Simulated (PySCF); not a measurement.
Dipole polarisabilities along group 16, charge +1

Calculated with PySCF 2.14 for the ground configurations, without spin-orbit coupling: coupled response for Hartree-Fock and DFT. Mean α in bohr³, C₆ of like pairs in atomic units.

```csv
species,α UHF,α PBE,α PBE0,C₆ UHF,C₆ PBE,C₆ PBE0
"O⁺ [He] 2s2 2p3 (aug-cc-pVQZ with one added diffuse shell each of s, p, d, f, g type, non-relativistic)",2.634,2.691,2.640,4.966,5.308,5.147
"S⁺ [Ne] 3s2 3p3 (aug-cc-pV(Q+d)Z with one added diffuse shell each of s, p, d, f, g type, non-relativistic)",10.91,11.01,10.88,53.61,54.24,53.43
"Se⁺ [Ar] 3d10 4s2 4p3 (aug-cc-pVQZ-PP with one added diffuse shell each of s, p, d, f, g type with ECP10MDF, ECP)",14.14,14.49,14.23,86.62,89.07,87.21
"Te⁺ [Kr] 4d10 5s2 5p3 (aug-cc-pVQZ-PP with one added diffuse shell each of s, p, d, f, g type with ECP28MDF, ECP)",22.36,22.56,22.22,187.4,188.5,185.4
"Po⁺ [Xe] 4f14 5d10 6s2 6p3 (aug-cc-pVQZ-PP with one added diffuse shell each of s, p, d, f, g type with ECP60MDF, ECP)",25.17,26.03,25.43,242.3,250.0,243.8
```

The values depend on the diffuse functions of the basis.
